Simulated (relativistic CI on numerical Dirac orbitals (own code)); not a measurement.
**Line list: Electric-dipole lines, Rf LXVII**

Computed by Dirac-Coulomb-Breit CI, KLI orbitals optimised for each configuration, model QED (radiative potential, 1s self-energy scaled to tabulated hydrogen-like ionisation energies), unscaled Slater integrals (own radial code, finite nucleus).

CI space (outside the closed core [Ar] 3d10): 4s2.4p6.4d2, 4s2.4p6.4d.4f, 4s2.4p5.4d3, 4s2.4p5.4d2.4f, 4s.4p6.4d3, 4s.4p6.4d2.4f, 4s2.4p6.4f.5s, 4s2.4p6.4d.5s, 4s2.4p6.4d.5p, 4s2.4p6.4d.5d, 4s2.4p5.4d2.5s, 4s2.4p6.4d.5f, 4s2.4p6.4d.5g, 4s2.4p6.5s.5p, 4s.4p6.4d2.5s, 4s2.4p6.4d.6s, 4s2.4p6.4d.6d, 4s2.4p6.4d.6g, 4s2.4p6.4f2, 4s2.4p5.4f3, 4s.4p6.4f3, 4p6.4d4, 4p5.4d5, 4p5.4d4.4f, 4s2.4p6.4f.5p, 4s2.4p5.4f2.5p, 4s.4p6.4f2.5p, 4s2.4p6.5s2, 4s2.4p5.4f.5s2, 4s.4p6.4f.5s2, 4s2.4p6.5p2, 4s2.4p5.4f.5p2, 4s.4p6.4f.5p2, 4p6.4d3.5s, 4p5.4d4.5s, 4p5.4d3.4f.5s, 4s.4p6.4d.5s2, 4s.4p5.4d.4f.5s2, 4p6.4d.4f.5s2. Double excitations out of closed p, d and f shells are left out; levels of such configurations are missing from the list, as are those of other unlisted configurations, and high levels can miss mixing partners. These lack a partner that the ground configuration has and come out too high: 4s2.4p5.4d2.5s, 4s.4p6.4d2.5s.

| λ vac (Å) | Lower | Upper | A (s⁻¹) | gf | Branching (%) |
| --- | --- | --- | --- | --- | --- |
| 13.534 | 4s2.4p6.4d2 3F_2 [1] | 4s2.4p5.4d3 3D°_1 [314] | 2.92e+13 | 2.41e+00 | 70.3 |
| 13.763 | 4s2.4p6.4d2 3P_0 [2] | 4s2.4p5.4d3 3D°_1 [314] | 1.23e+13 | 1.05e+00 | 29.6 |
| 13.992 | 4s2.4p6.4d2 3F_2 [1] | 4s2.4p5.4d3 3F°_2 [287] | 1.76e+13 | 2.59e+00 | 99.9 |
| 14.132 | 4s2.4p6.4d2 3F_3 [3] | 4s2.4p5.4d3 3H°_4 [387] | 5.17e+12 | 1.39e+00 | 86.0 |
| 14.222 | 4s2.4p6.4d2 3F_3 [3] | 4s2.4p5.4d3 5G°_3 [378] | 4.30e+12 | 9.12e-01 | 66.4 |
| 14.263 | 4s2.4p6.4d2 1G_4 [6] | 4s2.4p5.4d3 3I°_5 [393] | 5.83e+12 | 1.95e+00 | 99.9 |
| 26.017 | 4s2.4p6.4d2 3F_2 [1] | 4s2.4p6.4d.4f 3G°_3 [40] | 6.00e+12 | 4.26e+00 | 99.3 |
| 26.211 | 4s2.4p6.4d2 3F_2 [1] | 4s2.4p6.4d.4f 3F°_3 [39] | 2.03e+12 | 1.47e+00 | 93.4 |
| 26.481 | 4s2.4p6.4d2 3F_3 [3] | 4s2.4p6.4d.4f 3F°_3 [80] | 3.58e+12 | 2.63e+00 | 53.5 |
| 26.543 | 4s2.4p6.4d2 3F_3 [3] | 4s2.4p6.4d.4f 3G°_4 [79] | 3.20e+12 | 3.05e+00 | 52.7 |
| 26.562 | 4s2.4p6.4d2 3P_0 [2] | 4s2.4p6.4d.4f 3D°_1 [43] | 5.74e+12 | 1.82e+00 | 86.7 |
| 26.650 | 4s2.4p6.4d2 3P_2 [4] | 4s2.4p6.4d.4f 3D°_2 [83] | 4.20e+12 | 2.24e+00 | 67.5 |
| 26.650 | 4s2.4p6.4d2 3P_1 [5] | 4s2.4p6.4d.4f 3P°_1 [84] | 4.63e+12 | 1.48e+00 | 76.7 |
| 26.805 | 4s2.4p6.4d2 3P_1 [5] | 4s2.4p6.4d.4f 3D°_2 [83] | 1.67e+12 | 9.00e-01 | 26.8 |
| 26.852 | 4s2.4p6.4d2 3P_2 [4] | 4s2.4p6.4d.4f 3F°_3 [80] | 3.01e+12 | 2.28e+00 | 45.0 |
| 27.018 | 4s2.4p6.4d.4f 3G°_4 [38] | 4s2.4p6.4f2 3H_5 [316] | 2.88e+12 | 3.46e+00 | 50.2 |
| 27.075 | 4s2.4p6.4d2 1G_4 [6] | 4s2.4p6.4d.4f 3G°_4 [79] | 2.87e+12 | 2.84e+00 | 47.3 |
| 27.098 | 4s2.4p6.4d2 1G_4 [6] | 4s2.4p6.4d.4f 1H°_5 [78] | 4.51e+12 | 5.47e+00 | 99.6 |
| 27.232 | 4s2.4p6.4d2 3F_2 [1] | 4s2.4p6.4d.4f 3F°_2 [37] | 4.65e+12 | 2.58e+00 | 99.9 |
| 27.314 | 4s2.4p5.4d3 3H°_6 [21] | 4s2.4p5.4d2.4f 3I_7 [203] | 1.71e+12 | 2.87e+00 | 98.3 |
| 27.383 | 4s2.4p6.4d.4f 3H°_5 [41] | 4s2.4p6.4f2 3H_6 [317] | 3.36e+12 | 4.91e+00 | 93.9 |
| 27.430 | 4s2.4p5.4d3 3P°_1 [11] | 4s2.4p5.4d2.4f 3D_2 [121] | 2.85e+12 | 1.61e+00 | 88.7 |
| 27.447 | 4s2.4p5.4d3 1H°_5 [28] | 4s2.4p5.4d2.4f 3H_6 [216] | 3.14e+12 | 4.61e+00 | 91.0 |
| 27.470 | 4s2.4p5.4d3 3F°_3 [13] | 4s2.4p5.4d2.4f 3F_3 [123] | 2.46e+12 | 1.95e+00 | 79.7 |
| 27.494 | 4s2.4p5.4d3 3F°_3 [13] | 4s2.4p5.4d2.4f 3G_4 [122] | 3.22e+12 | 3.28e+00 | 97.5 |
| 27.495 | 4s2.4p5.4d3 3H°_6 [21] | 4s2.4p5.4d2.4f 3I_7 [196] | 1.92e+12 | 3.27e+00 | 98.0 |
| 27.527 | 4s2.4p5.4d3 3D°_2 [10] | 4s2.4p5.4d2.4f 3F_3 [116] | 2.65e+12 | 2.10e+00 | 90.8 |
| 27.620 | 4s2.4p5.4d3 3G°_5 [19] | 4s2.4p5.4d2.4f 3I_6 [192] | 2.60e+12 | 3.86e+00 | 82.5 |
| 27.892 | 4s2.4p5.4d3 3I°_7 [50] | 4s2.4p5.4d2.4f 3K_8 [336] | 2.47e+12 | 4.89e+00 | 100.0 |
| 28.248 | 4s2.4p6.4d.4f 3G°_3 [40] | 4s2.4p6.4f2 3H_4 [313] | 4.92e+12 | 5.30e+00 | 53.7 |
| 28.447 | 4s2.4p6.4d2 3F_4 [7] | 4s2.4p5.4d3 3D°_3 [100] | 3.77e+12 | 3.20e+00 | 75.2 |
| 28.566 | 4s2.4p6.4d2 3F_3 [3] | 4s2.4p5.4d3 3D°_2 [75] | 3.02e+12 | 1.84e+00 | 71.2 |
| 28.573 | 4s2.4p6.4d2 1G_4 [6] | 4s2.4p5.4d3 1F°_3 [77] | 3.97e+12 | 3.40e+00 | 91.2 |
| 28.782 | 4s2.4p6.4d2 3P_2 [4] | 4s2.4p5.4d3 3S°_1 [76] | 3.00e+12 | 1.12e+00 | 67.9 |
| 28.869 | 4s2.4p6.4d2 3F_4 [7] | 4s2.4p5.4d3 3F°_4 [98] | 4.61e+12 | 5.18e+00 | 99.7 |
| 28.887 | 4s2.4p6.4d2 3F_3 [3] | 4s2.4p5.4d3 3F°_4 [74] | 7.03e+11 | 7.92e-01 | 24.9 |
| 29.014 | 4s2.4p6.4d2 3F_2 [1] | 4s2.4p5.4d3 3D°_1 [35] | 3.18e+12 | 1.20e+00 | 89.6 |
| 29.027 | 4s2.4p6.4d.4f 3H°_4 [36] | 4s2.4p5.4d2.4f 3I_5 [227] | 3.03e+12 | 4.20e+00 | 94.2 |
| 29.518 | 4s2.4p6.4d2 1G_4 [6] | 4s2.4p5.4d3 3F°_4 [74] | 2.11e+12 | 2.49e+00 | 75.0 |
| 29.548 | 4s2.4p6.4d2 3F_3 [3] | 4s2.4p5.4d3 3F°_3 [68] | 1.50e+12 | 1.37e+00 | 79.4 |
| 29.600 | 4s2.4p6.4d2 1D_2 [8] | 4s2.4p5.4d3 3D°_3 [97] | 1.63e+12 | 1.50e+00 | 76.7 |
| 29.672 | 4s2.4p6.4d2 1D_2 [8] | 4s2.4p5.4d3 3P°_2 [96] | 3.22e+12 | 2.12e+00 | 99.9 |
| 30.529 | 4s2.4p6.4d2 3F_2 [1] | 4s2.4p5.4d3 3G°_3 [29] | 5.95e+11 | 5.82e-01 | 94.6 |
| 30.721 | 4s2.4p6.4d2 3F_3 [3] | 4s2.4p5.4d3 3G°_4 [61] | 7.39e+11 | 9.41e-01 | 97.5 |
| 30.729 | 4s2.4p6.4d2 3F_4 [7] | 4s2.4p5.4d3 3G°_5 [93] | 2.26e+12 | 3.52e+00 | 100.0 |

Terms are leading LS components. Brackets give the number of a level in order of energy, since labels repeat. The list gives strong lines, with weight on those to low levels, without lines whose two gauges differ by over a factor of 2.5, among the lowest 400 of 7480 levels, so that lines to higher ones, which can be the strongest, are missing. Levels whose partners in the same complex of configurations lie outside the list can be far off, and so can their lines. Rates are taken at the computed energies, electric ones in the length gauge.

At this charge energies of transitions that change n are usually good to better than 1 %, and those within a shell (Δn = 0) to a few per cent.

LS names give the leading component of a level, which can be under half, so a name can repeat, a term be missing and a line seem to break the LS rules.

Timing: the run behind this took 17 s on one thread of Intel Xeon Platinum 8259CL (Skylake/Cascade Lake). The host was shared with other jobs.
